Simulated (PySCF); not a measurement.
Ligand exchange on a metal centre used in film growth or etching (Zn OH-N(CH3)2). All species are isolated molecules in the gas phase. One relaxed conformer stands for each flexible species; it need not be the lowest.

The charge on the central atom (Mulliken) from two functionals at the same geometries (BP86-D3(BJ)/def2-SVP), both in PySCF: PBE-D3(BJ)/def2-TZVP and B3LYP-D3(BJ)/def2-TZVP. B3LYP has the VWN-RPA correlation part, as in Gaussian. 

```tsv
species	PBE-D3(BJ)/def2-TZVP (e)
0 of 2 OH replaced by N(CH3)2 ([Zn(OH)2])	0.50
1 of 2 OH replaced by N(CH3)2 ([Zn(OH)(N(CH3)2)])	0.28
2 of 2 OH replaced by N(CH3)2 ([Zn(N(CH3)2)2])	0.05
```

Task: What does B3LYP-D3(BJ)/def2-TZVP give for each?

Result: 
- 0 of 2 OH replaced by N(CH3)2 ([Zn(OH)2]): 0.62
- 1 of 2 OH replaced by N(CH3)2 ([Zn(OH)(N(CH3)2)]): 0.40
- 2 of 2 OH replaced by N(CH3)2 ([Zn(N(CH3)2)2]): 0.18
Over these rows, drawn at random from the members with no instability flagged (it was tested for open shells, ions and some series alone), PBE minus B3LYP-D3(BJ): mean -0.12 e, from -0.13 e to -0.12 e.
